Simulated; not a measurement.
Reactions of `F[SiH2]C(F)[SiH3]`.

Gas-phase electronic energies from the program, PBE0-D4/def2-TZVP geometries. CCSD(T)/CBS adds triple-zeta CCSD(T) − MP2 to the extrapolated MP2 energy (def2 sets, frozen cores). This one scheme is used for every species. Functionals use def2-TZVPP. For As, Ge, Se outer-core shells are correlated without core-valence functions, which leaves a few kJ/mol of doubt a bond. Scalar relativity is left out up to krypton. Each species was taken in one conformer, which may not be the lowest.

```tsv
reaction	PBE-D4 (eV)	ωB97X-V (eV)	CCSD(T)/CBS(def2) (eV)
`F[SiH2]C(F)[SiH3]` + `N[AsH2]` → `[SiH3]N[AsH2]` + `FC[SiH2]F`	-0.59	-0.68	-0.71
`F[SiH2]C(F)[SiH3]` + H₂O → `OC(F)[SiH3]` + `F[SiH3]`	0.44	0.39	0.51
`F[SiH2]C(F)[SiH3]` + `N[SiH2][SiH3]` → `F[SiH2]N[SiH2][SiH3]` + `FC[SiH3]`	-0.86	-0.92	-0.96
`F[SiH2]C(F)[SiH3]` + `CCBS` → `CCBS[SiH3]` + `FC[SiH2]F`	-0.62	-0.63	-0.66
`F[SiH2]C(F)[SiH3]` + `[GeH3][SeH]` → `[SiH3][Se][GeH3]` + `FC[SiH2]F`	-0.79	-0.78	-0.84
`F[SiH2]C(F)[SiH3]` + `C[O][AlH][SH]` → `C[O][AlH][S][SiH3]` + `FC[SiH2]F`	-0.73	-0.74	-0.76
`F[SiH2]C(F)[SiH3]` + H–F → `FC(F)[SiH3]` + `F[SiH3]`	0.50	0.43	0.60
`F[SiH2]C(F)[SiH3]` + H₂ → `FC[SiH2]F` + SiH₄	-0.30	-0.37	-0.34
`F[SiH2]C(F)[SiH3]` + `C=C[SiH](C)O` → `C=C[SiH](C)O[SiH3]` + `FC[SiH2]F`	-1.08	-1.23	-1.25
`F[SiH2]C(F)[SiH3]` + `O[SiH](F)[SeH]` → `F[SiH]([SeH])O[SiH3]` + `FC[SiH2]F`	-0.98	-1.14	-1.18
```

Largest T1 diagnostic: 0.012, for `FC(F)[SiH3]`.

Wall-clock times of runs on species here: PBE0-D4/def2-TZVP vibrational analysis (20 runs), 0.15 s to 7.6 min each. They ran on 2 to 4 threads of various AMD EPYC, Arm Neoverse and Intel Xeon processors (where recorded), plus one NVIDIA H100 GPU for one of the runs. Some shared hosts and GPUs; development build.
